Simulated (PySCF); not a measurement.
Partial charges of `CSc1ccpc(F)n1`

C₅H₅FNPS.
Geometry (GFN2-xTB, Å), atoms numbered from 1 in this order:
```xyz
14
C5H5FNPS angstrom
C     -2.3033   -1.3113   -0.0268
S     -1.6565   -0.0420   -1.1446
C     -0.1014    0.2696   -0.4096
C      0.7431    1.2204   -0.9902
C      1.9763    1.5116   -0.4626
P      2.6789    0.7783    0.9581
C      1.3239   -0.2750    1.2984
F      1.4579   -1.0654    2.3805
N      0.1937   -0.4266    0.6755
H     -2.3679   -0.8999    0.9750
H     -1.6361   -2.1667   -0.0394
H     -3.2860   -1.5808   -0.3993
H      0.3951    1.7275   -1.8784
H      2.5816    2.2598   -0.9590
```

Density: PBE0/pcSseg-1 (PySCF); schemes: Mulliken, IAO, Hirshfeld and ESP-fitted. One conformer (not necessarily the lowest) at the GFN2-xTB geometry, without solvent, vibrations or thermal averaging.

What partial charge does each atom carry?

In e:

```tsv
atom	environment	Mulliken	IAO	Hirshfeld	ESP-fitted
C1	S-methyl carbon	-0.349	-0.498	-0.116	-0.354
S2	sulfide sulfur	+0.082	+0.190	+0.044	-0.181
C3	substituted aromatic carbon	-0.037	+0.035	+0.055	+0.581
C4	aromatic CH carbon	+0.016	-0.185	-0.066	-0.663
C5	aromatic CH carbon	-0.369	-0.337	-0.085	+0.109
P6	phosphorus bonded to 2 C	+0.389	+0.293	+0.059	-0.234
C7	aromatic C–F carbon	+0.210	+0.202	+0.089	+0.562
F8	aryl fluorine	-0.256	-0.261	-0.090	-0.216
N9	pyridine-type nitrogen	-0.430	-0.296	-0.152	-0.492
H10	methyl hydrogen	+0.165	+0.173	+0.047	+0.132
H11	methyl hydrogen	+0.165	+0.173	+0.047	+0.134
H12	methyl hydrogen	+0.157	+0.168	+0.056	+0.207
H13	aromatic hydrogen	+0.108	+0.166	+0.054	+0.267
H14	aromatic hydrogen	+0.151	+0.176	+0.057	+0.151
```

Mean size of the charges over all atoms: ESP-fitted 0.306 e, IAO 0.225 e, Mulliken 0.206 e, Hirshfeld 0.073 e. Each set sums to the total charge, 0, to within 0.001 e. The Hirshfeld scheme divides the density at each point in proportion to the densities of the neutral, spherically averaged free atoms.

Lowest charge. The schemes don't all agree: Mulliken N9 (-0.430); IAO C1 (-0.498); Hirshfeld N9 (-0.152); ESP-fitted C4 (-0.663).

Highest charge. The schemes don't all agree: Mulliken P6 (+0.389); IAO P6 (+0.293); Hirshfeld C7 (+0.089); ESP-fitted C3 (+0.581).

How closely do the schemes follow one another over all atoms?

Correlation coefficient and root-mean-square difference: IAO with Hirshfeld 0.94, 0.176 e; Mulliken with IAO 0.93, 0.090 e; Mulliken with Hirshfeld 0.90, 0.175 e; Hirshfeld with ESP-fitted 0.71, 0.306 e; IAO with ESP-fitted 0.52, 0.310 e; Mulliken with ESP-fitted 0.38, 0.347 e.

How many electrons does the Hirshfeld scheme count on C3?

Z − q = 6 − (+0.055) = 5.945.

Sum the charges by element, for elements with more than one atom.

```json
{"element": "C", "atoms": "5", "Mulliken": "-0.529", "IAO": "-0.783", "Hirshfeld": "-0.123", "ESP-fitted": "+0.234"}
{"element": "H", "atoms": "5", "Mulliken": "+0.744", "IAO": "+0.857", "Hirshfeld": "+0.261", "ESP-fitted": "+0.890"}
```

These values come from a run that also computed NMR shieldings. The run took 29 s of wall time on one thread, Arm Neoverse V1, on a shared host.
